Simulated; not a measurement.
Results of a calculation; reference values are marked as such.
All-electron atom: Ta III in [Kr] 4d10 4f14 5s2 5p5.75 5d3.25 (fractional occupations, a model configuration). Code: a radial shooting solver on a logarithmic mesh with Libxc functionals. Model: Dirac Kohn-Sham, PW91, spin-unpolarised, spherical densities, finite nucleus; open shells fill j = l - 1/2 first; Fermi nuclear charge, rms radius 5.3507 fm.

Radial electron density D(r) = 4 pi r^2 rho(r):

```
   r/bohr * D(r) (the largest magnitude, 133, reaches the edge; | marks zero)
 0.001459 |    *
 0.001977 |       *
  0.00268 |            *
 0.003603 |                 *
 0.004883 |                        *
 0.006617 |                                *
 0.008968 |                                       *
  0.01206 |                                          *
  0.01634 |                                        *
  0.02215 |                                     *
  0.02978 |                                      *
  0.04035 |                                              *
  0.05469 |                                                      *
  0.07412 |                                                 *
  0.09965 |                                          *
   0.1351 |                                               *
    0.183 |                                               *
   0.2461 |                              *
   0.3335 |                         *
    0.452 |                             *
   0.6126 |                  *
   0.8236 |         *
    1.116 |     *
    1.513 |  *
    2.034 |*
    2.756 *
    3.736 *
    5.063 *
    6.807 *
```

D(r) has 4 maxima, at r = 0.0128, 0.0574, 0.160, 0.427 bohr, and minima at 0.0248, 0.104, 0.303 bohr, inside which lie 2.01, 11.12, 29.93 electrons.

The calculation behind this took 0.18 s (wall time) on one thread (processor not recorded).
